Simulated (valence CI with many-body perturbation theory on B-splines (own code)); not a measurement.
Forbidden lines of Mc⁶⁶⁺

Level of theory: configuration interaction combined with many-body perturbation theory (CI+MBPT): three valence electrons over a frozen Dirac-Fock core [Kr] 4d10, a basis of 8 s, 8 p, 9 d, 9 f, 6 g, 3 h, 2 i functions for each j, with the one-electron correlation potential Σ1 (screened to all orders), the two-electron term Σ2, the three-electron term Σ3, Breit, model QED; selected single and double excitations, second order for the rest, scaled by the run's own slope (own B-spline code, finite nucleus).

The last digits are not significant, and no measured levels were compared; by estimate large intervals hold to a few tenths of a per cent, small ones and those within an open d or f shell to about a per cent. Core correlation moves these levels by up to 13000 cm⁻¹, and in measured spectra 5 to 20 % of such shifts remained as error; rates that hang on mixing are uncertain with them. Only levels of the ground parity were solved; by the run's estimate the other parity begins above the list, which can be wrong where configurations are misplaced. The start configuration was taken from a lighter ion of the sequence.

Lines 51 to 100 of 120 in falling wavelength, among levels below 191.90 eV, chosen from the decays that carry over 1 % of a level's rate. Wavelengths and rates use the calculated energies. Electric multipoles are in the length gauge, E1 and E2 with the static RPA response of the core. Weak lines are less certain than strong ones. Lines between different terms over intervals too small for the method are left out, as are lines whose strength nearly cancels. The highest levels of a list are the least certain. Branching is blank where the lifetime is uncertain.

Levels are named by their leading jj configuration (3d3/2^4 stands for four electrons in 3d with j = 3/2), which in mixed levels can hold well under half, so a name can repeat and another be missing. Letters in brackets count levels of one name in rising energy.

```tsv
λ vac (Å)	Upper	Lower	Type	A (s⁻¹)	Branch %
243.9	(4f5/2 4f7/2^2) J=7/2 [a]	(4f5/2^2 4f7/2) J=7/2 [a]	M1	4.59e+05	22.7
243.6	(4f5/2 4f7/2^2) J=15/2	(4f5/2^2 4f7/2) J=13/2	M1	6.35e+05	52.1
243.0	(4f5/2 4f7/2^2) J=11/2 [a]	(4f5/2^2 4f7/2) J=13/2	M1	8.11e+04	6.6
242.0	(4f5/2 4f7/2^2) J=7/2 [a]	(4f5/2^2 4f7/2) J=5/2 [a]	M1	1.36e+06	67.2
238.5	(4f5/2 4f7/2^2) J=7/2 [b]	(4f5/2^2 4f7/2) J=9/2 [b]	M1	2.17e+04	1.4
238.2	(4f7/2^3) J=11/2	(4f5/2 4f7/2^2) J=9/2 [b]	M1	9.28e+05	34.3
236.7	(4f5/2 4f7/2^2) J=3/2 [a]	(4f5/2^2 4f7/2) J=3/2 [a]	M1	1.63e+06	80.4
234.8	(4f5/2 4f7/2^2) J=3/2 [a]	(4f5/2^2 4f7/2) J=5/2 [a]	M1	2.32e+05	11.4
234.1	(4f7/2^3) J=3/2	(4f5/2 4f7/2^2) J=5/2 [a]	M1	9.06e+05	32.8
233.8	(4f5/2 4f7/2^2) J=13/2 [a]	(4f5/2^2 4f7/2) J=11/2 [a]	M1	2.40e+06	90.6
232.9	(4f7/2^3) J=9/2	(4f5/2 4f7/2^2) J=7/2 [a]	M1	1.13e+06	42.0
232.1	(4f5/2 4f7/2^2) J=3/2 [b]	(4f5/2^2 4f7/2) J=3/2 [b]	M1	5.03e+05	22.6
231.7	(4f5/2 4f7/2^2) J=3/2 [b]	(4f5/2^2 4f7/2) J=1/2	M1	1.06e+06	47.6
231.3	(4f5/2 4f7/2^2) J=3/2 [b]	(4f5/2^2 4f7/2) J=5/2 [b]	M1	3.13e+05	14.1
231.1	(4f5/2 4f7/2^2) J=9/2 [a]	(4f5/2^2 4f7/2) J=9/2 [a]	M1	1.44e+06	66.8
230.9	(4f7/2^3) J=9/2	(4f5/2 4f7/2^2) J=11/2 [a]	M1	3.11e+05	11.6
227.8	(4f5/2^2 4f7/2) J=9/2 [a]	(4f5/2^3) J=9/2	M1	9.82e+05	99.9
226.0	(4f5/2 4f7/2^2) J=13/2 [b]	(4f5/2^2 4f7/2) J=15/2	M1	9.50e+04	13.5
224.8	(4f5/2 4f7/2^2) J=5/2 [b]	(4f5/2^2 4f7/2) J=3/2 [b]	M1	4.78e+05	18.4
224.7	(4f5/2 4f7/2^2) J=11/2 [a]	(4f5/2^2 4f7/2) J=9/2 [a]	M1	7.93e+05	64.0
224.5	(4f7/2^3) J=9/2	(4f5/2 4f7/2^2) J=9/2 [a]	M1	1.09e+06	40.6
224.1	(4f5/2 4f7/2^2) J=5/2 [b]	(4f5/2^2 4f7/2) J=5/2 [b]	M1	1.05e+06	40.4
222.9	(4f5/2 4f7/2^2) J=9/2 [b]	(4f5/2^2 4f7/2) J=7/2 [a]	M1	1.70e+05	8.7
222.9	(4f5/2 4f7/2^2) J=5/2 [a]	(4f5/2^2 4f7/2) J=3/2 [a]	M1	4.23e+05	33.6
222.8	(4f5/2 4f7/2^2) J=7/2 [a]	(4f5/2^2 4f7/2) J=9/2 [a]	M1	3.96e+04	2.0
222.7	(4f5/2 4f7/2^2) J=5/2 [a]	(4f5/2^2 4f7/2) J=7/2 [a]	M1	3.50e+05	27.8
222.2	(4f7/2^3) J=15/2	(4f5/2 4f7/2^2) J=13/2 [a]	M1	1.86e+06	70.9
221.5	(4f5/2 4f7/2^2) J=17/2	(4f5/2^2 4f7/2) J=15/2	M1	6.40e+05	
221.2	(4f5/2 4f7/2^2) J=5/2 [a]	(4f5/2^2 4f7/2) J=5/2 [a]	M1	1.50e+05	11.9
220.6	(4f7/2^3) J=3/2	(4f5/2 4f7/2^2) J=3/2 [a]	M1	1.46e+06	52.7
219.9	(4f5/2^2 4f7/2) J=5/2 [b]	(4f5/2^3) J=3/2	M1	4.17e+05	37.8
219.8	(4f5/2 4f7/2^2) J=9/2 [c]	(4f5/2^2 4f7/2) J=9/2 [b]	M1	2.92e+05	36.0
219.5	(4f5/2^2 4f7/2) J=1/2	(4f5/2^3) J=3/2	M1	7.51e+05	99.7
219.2	(4f5/2^2 4f7/2) J=3/2 [b]	(4f5/2^3) J=3/2	M1	1.04e+04	
218.4	(4f5/2 4f7/2^2) J=5/2 [c]	(4f5/2^2 4f7/2) J=7/2 [c]	M1	8.54e+05	67.5
217.1	(4f5/2 4f7/2^2) J=7/2 [b]	(4f5/2^2 4f7/2) J=5/2 [b]	M1	1.06e+06	70.1
216.4	(4f7/2^3) J=11/2	(4f5/2 4f7/2^2) J=11/2 [a]	M1	4.39e+05	16.2
214.2	(4f5/2 4f7/2^2) J=5/2 [b]	(4f5/2^2 4f7/2) J=7/2 [b]	M1	4.28e+05	16.5
212.6	(4f5/2 4f7/2^2) J=1/2	(4f5/2^2 4f7/2) J=3/2 [a]	M1	7.85e+04	6.2
211.6	(4f5/2^2 4f7/2) J=13/2	(4f5/2^3) J=9/2	E2	1.22e+02	2.7
210.7	(4f7/2^3) J=11/2	(4f5/2 4f7/2^2) J=9/2 [a]	M1	5.00e+05	18.5
210.7	(4f5/2 4f7/2^2) J=9/2 [a]	(4f5/2^2 4f7/2) J=11/2 [a]	M1	2.12e+05	9.8
209.6	(4f5/2 4f7/2^2) J=11/2 [b]	(4f5/2^2 4f7/2) J=13/2	M1	1.02e+05	9.5
209.3	(4f5/2^2 4f7/2) J=7/2 [a]	(4f5/2^3) J=9/2	M1	2.41e+05	86.5
208.4	(4f5/2 4f7/2^2) J=13/2 [b]	(4f5/2^2 4f7/2) J=13/2	M1	2.94e+05	41.7
207.8	(4f5/2 4f7/2^2) J=7/2 [b]	(4f5/2^2 4f7/2) J=7/2 [b]	M1	1.48e+05	9.8
205.3	(4f5/2 4f7/2^2) J=11/2 [a]	(4f5/2^2 4f7/2) J=11/2 [a]	M1	2.74e+05	22.2
204.5	(4f5/2 4f7/2^2) J=7/2 [c]	(4f5/2^2 4f7/2) J=9/2 [b]	M1	5.57e+05	63.2
202.8	(4f5/2 4f7/2^2) J=9/2 [c]	(4f5/2^2 4f7/2) J=11/2 [b]	M1	3.60e+05	44.4
200.4	(4f5/2 4f7/2^2) J=3/2 [b]	(4f5/2^2 4f7/2) J=5/2 [a]	M1	3.43e+05	15.4
```

Run time: the run behind this needed 78 s of wall time on one thread of Intel Xeon at 2.3 GHz. The host was shared, so the time is rough.
